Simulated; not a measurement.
Species: Ir. Configuration: [Xe] 4f14 5d7.5 6s1.5 (fractional occupations, a model configuration).

All-electron calculation, scalar-relativistic Kohn-Sham, SCAN, spin-polarised, spherical densities, finite nucleus; open shells are filled with parallel spins first (spin-orbit coupling, left out, can overturn this in heavy ions); meta-GGA in the generalised Kohn-Sham scheme; Fermi nuclear charge, rms radius 5.4032 fm. Program: a radial shooting solver on a logarithmic mesh with Libxc functionals.

Energy parts (eV):
total: -485093.15
kinetic: 539108.65
electron-nucleus: -1203635.25
Hartree: 188890.39
exchange-correlation: -9456.94

Orbitals (lengths in bohr, moments of r in powers of bohr; <r^-3> diverges for s and p1/2):
orbital  occ.  eigenvalue (eV)       <r^4>      <r>  <r^-3>   <1/r>
1s up       1        -76194.45   4.816e-07  0.01744       -   92.16
1s down     1        -76194.44   4.816e-07  0.01744       -   92.16
2s up       1        -13355.73  0.00007121  0.07358       -   21.61
2s down     1        -13355.62  0.00007121  0.07358       -   21.61
2p up       3        -11600.36  0.00005706  0.06623   23050   19.36
2p down     3        -11600.25  0.00005706  0.06623   23050   19.36
3s up       1        -3135.067    0.002584   0.1903       -   8.016
3s down     1        -3135.021    0.002584   0.1903       -   8.016
3p up       3        -2618.694    0.002821   0.1912    5226   7.343
3p down     3        -2618.634    0.002821   0.1912    5226   7.343
3d up       5        -2048.943    0.002181   0.1734   656.6   6.914
3d down     5        -2048.833    0.002181   0.1734   656.5   6.913
4s up       1        -673.7916     0.05897   0.4231       -   3.415
4s down     1        -673.5809     0.05896   0.4232       -   3.415
4p up       3        -503.6499     0.07869   0.4501    1236   3.095
4p down     3        -503.4558     0.07862   0.4501    1236   3.095
4d up       5        -293.8778      0.1120   0.4784   135.2   2.766
4d down     5        -293.6563      0.1116   0.4782   135.2   2.766
5s up       1         -99.1740       1.708   0.9815       -   1.369
5s down     1         -97.3288       1.686   0.9769       -   1.377
4f up       7         -61.7386      0.2688   0.5360   24.94   2.314
4f down     7         -61.4299      0.2625   0.5345   25.01   2.317
5p up       3         -55.5080       3.275    1.137   194.5   1.160
5p down     3         -53.4084       3.295    1.135   196.9   1.165
5d up       5          -7.1567       27.33    1.738   10.48  0.7648
6s up       1          -6.7564       144.0    2.884       -  0.4373
6s down   0.5          -5.4711       172.1    2.961       -  0.4309
5d down   2.5          -5.3098       32.44    1.775   10.22  0.7547

The highest occupied level is 5d down at -5.310 eV. Spin moment in Bohr magnetons: 3. The electron density at the nucleus is 1.947e+06 e/bohr^3 (large components only). The spin density at the nucleus is 38.80 e/bohr^3 (1s -0.11, 2s -0.34, 3s 0.19, 4s 2.56, 5s -19.13, 6s 55.63). Summed over all electrons, <r^2> = 63.41 bohr^2, which gives a Langevin (diamagnetic) susceptibility term of -50.2 x 10^-6 cm^3/mol.

Time and hardware: the run behind this took 0.3 s of wall time on one thread (processor not recorded).
